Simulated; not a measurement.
Program: an electronic-structure code.

Input:

```yaml
crystal:
  periodic: [false, false, false]
  atoms:
    - { symbol: Si, position_ang: [0.053246, 1.386745, -1.218219] }
    - { symbol: B, position_ang: [-0.126809, -0.170059, 0.041093] }
    - { symbol: O, position_ang: [-1.023671, -1.139779, 0.239024] }
    - { symbol: Si, position_ang: [0.257862, -1.420532, 1.452974] }
    - { symbol: H, position_ang: [1.329827, 1.249599, -1.975619] }
    - { symbol: H, position_ang: [0.119384, 2.644284, -0.420241] }
    - { symbol: H, position_ang: [-1.076675, 1.485746, -2.185442] }
    - { symbol: H, position_ang: [-0.318705, -1.328555, 2.818786] }
    - { symbol: H, position_ang: [0.874041, -2.75375, 1.230544] }
basis:
  gaussian: { orbitals: "6-31G*" }
hamiltonian:
  xc: pbe0
  dispersion: d4
neb:
  order_check: false
  images: 8
  f_tol: 0.05
  max_iterations: 8
  climbing: false
  final_atoms:
    - { symbol: H, position_ang: [-2.07327118, -0.63081021, 0.7492427] }
    - { symbol: H, position_ang: [1.48489848, -0.41402989, 1.53009982] }
    - { symbol: H, position_ang: [0.06274479, 0.60827063, -2.19288939] }
    - { symbol: H, position_ang: [-0.89569445, 1.293885, -0.13374003] }
    - { symbol: H, position_ang: [1.29978128, 2.02131146, -0.66100094] }
    - { symbol: Si, position_ang: [1.59193715, -1.06299041, 0.13631588] }
    - { symbol: O, position_ang: [-1.52694749, -1.43102111, 0.78798072] }
    - { symbol: B, position_ang: [-0.25580381, -1.26534077, 0.52414745] }
    - { symbol: Si, position_ang: [0.40085525, 0.83442431, -0.75725621] }
  initial_path: idpp
```

Command:

```bash
$ dft run input.yaml --threads 1 --pin off --max-ram 2048MiB --backend cpu --events-out ev --progress --plain --runs-dir out
```

Question: What does the program answer?

Answer: The input was rejected before any iteration.

```
Error: 8 input errors — fix all and re-run
  1. invalid value for `neb.final_atoms`: atom 0 is H but atom 0 of crystal.atoms is Si — the final endpoint must list the same atoms in the same order
  2. invalid value for `neb.final_atoms`: atom 1 is H but atom 1 of crystal.atoms is B — the final endpoint must list the same atoms in the same order
  3. invalid value for `neb.final_atoms`: atom 2 is H but atom 2 of crystal.atoms is O — the final endpoint must list the same atoms in the same order
  4. invalid value for `neb.final_atoms`: atom 3 is H but atom 3 of crystal.atoms is Si — the final endpoint must list the same atoms in the same order
  5. invalid value for `neb.final_atoms`: atom 5 is Si but atom 5 of crystal.atoms is H — the final endpoint must list the same atoms in the same order
  6. invalid value for `neb.final_atoms`: atom 6 is O but atom 6 of crystal.atoms is H — the final endpoint must list the same atoms in the same order
  7. invalid value for `neb.final_atoms`: atom 7 is B but atom 7 of crystal.atoms is H — the final endpoint must list the same atoms in the same order
  8. invalid value for `neb.final_atoms`: atom 8 is Si but atom 8 of crystal.atoms is H — the final endpoint must list the same atoms in the same order
```

Run time: the PBE0-D4/6-31G* path search behind this (9 atoms in its input) lasted 0.03 s of wall time on one thread of Arm Neoverse V1. The host was shared, so the time is rough. The program was a development build.
